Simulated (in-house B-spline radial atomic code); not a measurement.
A run on Tm- that did not converge. Method: scalar-relativistic (X2C) CAM-B3LYP, spin-polarised, spherical fractional occupations, Fermi nucleus of rms radius 5.2256 fm; computed with a B-spline radial code for spherical atoms.

Command:
```bash
python run_scf.py task.json out
```
Settings (nuclear radius in fm, mass in u):
```
Z                69
configuration    [Xe] 4f14 6s2
hamiltonian      x2c
method           camb3lyp
spin_polarised   True
nucleus          fermi
rms_radius       5.2256
atomic_mass      168.93422
speed_of_light   137.035999084
```

First and last ten iterations of the last attempt (damped for 15 steps, keeping 80 % of the old Fock matrix, then DIIS):
```
 iter        energy (Eh)    residual
    1      -13565.855883    4.93e-01
    2      -13449.878187    1.03e+00
    3      -13561.307538    4.31e-01
    4      -13566.274069    1.73e-01
    5      -13567.614040    6.47e-02
    6      -13567.862983    4.11e-02
    7      -13567.924997    3.07e-02
    8      -13567.960278    2.27e-02
    9      -13469.318130    8.84e-01
   10      -13556.491392    5.80e-01
  111      -13567.597197    7.67e-02
  112      -13467.093319    8.98e-01
  113      -13467.042156    8.99e-01
  114      -13467.054382    8.99e-01
  115      -13467.071894    8.98e-01
  116      -13467.078279    8.98e-01
  117      -13467.069456    8.98e-01
  118      -13467.087784    8.98e-01
  119      -13467.454305    8.95e-01
  120      -13467.287704    8.96e-01
 not converged after 120 iterations
```

The smallest residual met was 2.3e-02; the threshold is about 7e-07. No energy from this run should be used.Radii and densities under X2C are those of the two-component orbitals, without the picture-change correction, which makes inner s shells of heavy atoms about 5 % too small.

The calculation behind this lasted 25 s of wall time on one thread (processor not recorded).
